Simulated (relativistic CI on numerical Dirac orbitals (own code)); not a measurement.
Line list: Electric-dipole lines, No XXIII

Method of calculation: Dirac-Coulomb-Breit CI, separate exchange-only KLI orbitals for each configuration, model QED, unscaled Slater integrals (own radial code, finite nucleus).

CI space (outside the closed core [Kr] 4d10 4f14 5s2): 5p⁶5d¹⁰6s², 5p⁶5d¹⁰6s5f, 5p⁶5d¹⁰6s6p, 5p⁶5d¹⁰6s6d, 5p⁶5d⁹6s²5f, 5p⁶5d¹⁰5f6d, 5p⁶5d¹⁰6s6f, 5p⁶5d¹⁰5f5g, 5p⁶5d¹⁰6p6d, 5p⁶5d¹⁰6s6g, 5p⁶5d¹⁰6s5g, 5p⁶5d¹⁰5g6p, 5p⁶5d⁹6s²5g, 5p⁶5d¹⁰6s7s, 5p⁵5d¹⁰6s²5f, 5p⁶5d⁹6s²6p, 5p⁶5d¹⁰5f6g, 5p⁶5d¹⁰6s7p, 5p⁶5d¹⁰6p6g, 5p⁶5d¹⁰5f², 5p⁶5d⁹5f³, 5p⁶5d¹⁰6p², 5p⁶5d⁹5f6p², 5p⁶5d¹⁰5f6p, 5p⁶5d⁹5f²6p, 5p⁶5d¹⁰6d², 5p⁶5d⁹5f6d², 5p⁶5d¹⁰5g², 5p⁶5d⁹5f5g², 5p⁶5d¹⁰5f6f, 5p⁶5d⁹5f²6f. Double excitations out of closed p, d and f shells are left out; levels of such configurations are missing from the list, as are those of other unlisted configurations, and high levels can miss mixing partners. Some configurations lack a partner that the ground configuration has and come out too high, among them 5p⁶5d⁹6s²5g, 5p⁵5d¹⁰6s²5f, 5p⁶5d⁹6s²6p.

```
λ vac (Å)                  Lower                  Upper   A (s⁻¹)  E lower (eV)  E upper (eV)
   77.970   5p⁶5d¹⁰6s5f ³F°3 [3]   5p⁶5d¹⁰6s5g ¹G4 [80]  2.60e+11         9.018       168.033
   78.606   5p⁶5d¹⁰6s5f ³F°2 [2]   5p⁶5d¹⁰6s5g ³G3 [77]  1.02e+12         8.457       166.186
   78.864   5p⁶5d¹⁰6s5f ³F°3 [3]   5p⁶5d¹⁰6s5g ³G4 [78]  8.01e+11         9.018       166.231
   80.269   5p⁶5d¹⁰6s5f ¹F°3 [5]   5p⁶5d¹⁰6s5g ¹G4 [80]  8.41e+11        13.572       168.033
   80.553   5p⁶5d¹⁰6s5f ³F°4 [4]   5p⁶5d¹⁰6s5g ³G5 [79]  1.05e+12        12.380       166.297
   104.52     5p⁶5d¹⁰5f² ³H4 [6]  5p⁶5d¹⁰5f6d ³G°3 [42]  1.97e+11        21.267       139.885
   125.21  5p⁶5d¹⁰6s6p ³P°1 [19]   5p⁶5d¹⁰6s6d ³D2 [39]  3.69e+11        33.366       132.385
   132.88   5p⁶5d¹⁰5f6p ³G4 [24]  5p⁶5d¹⁰5f6d ³H°5 [48]  1.79e+11        51.468       144.776
   154.33   5p⁶5d¹⁰6s5f ³F°2 [2]   5p⁶5d¹⁰5f6p ³D1 [31]  1.41e+11         8.457        88.791
   155.37   5p⁶5d¹⁰6s5f ¹F°3 [5]   5p⁶5d¹⁰5f6p ¹D2 [35]  1.30e+11        13.572        93.373
   156.90   5p⁶5d¹⁰6s5f ³F°2 [2]   5p⁶5d¹⁰5f6p ³F2 [29]  1.04e+11         8.457        87.476
   157.42   5p⁶5d¹⁰6s5f ³F°4 [4]   5p⁶5d¹⁰5f6p ³G5 [34]  1.22e+11        12.380        91.140
   157.49   5p⁶5d¹⁰6s5f ³F°3 [3]   5p⁶5d¹⁰5f6p ³G4 [30]  1.16e+11         9.018        87.744
   157.81   5p⁶5d¹⁰6s5f ³F°4 [4]   5p⁶5d¹⁰5f6p ³F4 [32]  7.10e+10        12.380        90.947
   159.50   5p⁶5d¹⁰6s5f ³F°2 [2]   5p⁶5d¹⁰5f6p ³F3 [28]  5.59e+10         8.457        86.190
   160.15   5p⁶5d¹⁰6s5f ¹F°3 [5]   5p⁶5d¹⁰5f6p ³D3 [33]  8.86e+10        13.572        90.990
   160.66   5p⁶5d¹⁰6s5f ³F°3 [3]   5p⁶5d¹⁰5f6p ³F3 [28]  6.74e+10         9.018        86.190
   162.04     5p⁶5d¹⁰6s² ¹S0 [1]  5p⁶5d¹⁰6s6p ¹P°1 [27]  1.46e+11         0.000        76.516
   187.99  5p⁶5d¹⁰6s6p ³P°2 [25]   5p⁶5d¹⁰6s6d ³D3 [40]  1.48e+11        72.338       138.290
   206.73   5p⁶5d¹⁰5f6p ³G5 [34]  5p⁶5d¹⁰5f6d ³H°6 [58]  8.88e+10        91.140       151.114
```

Terms are leading LS components. Brackets give the number of a level in order of energy, since labels repeat. The list gives strong lines, with weight on those to low levels, without lines whose two gauges differ by over a factor of 2.5, among the lowest 400 of 5461 levels, so that lines to higher ones, which can be the strongest, are missing. Levels whose partners in the same complex of configurations lie outside the list can be far off, and so can their lines. Rates are taken at the computed energies, electric ones in the length gauge.

At this charge transitions that keep the count of f electrons are usually good to a few per cent. Terms inside the open d or f shell come out 10 to 20 % too wide with unscaled integrals. Levels that differ in their count of f electrons can be misplaced by several ten thousand cm⁻¹, since the correlation energy of f electrons is missing or only estimated; rates across such gaps can be off by orders of magnitude.

(1) From the table, what is the radiative lifetime of 5p⁶5d¹⁰6s5g ¹G4?

Results:

(1) The listed rates from this level add up to about 1.10e+12 s⁻¹, 100 % of its decay; with all channels τ = 9.08e-13 s.

LS names give the leading component of a level, which can be under half, so a name can repeat, a term be missing and a line seem to break the LS rules.

The run behind this took 9.5 s of wall time on one thread of Intel Xeon 6975P-C (Granite Rapids). The host was shared with other jobs, which can slow a run.
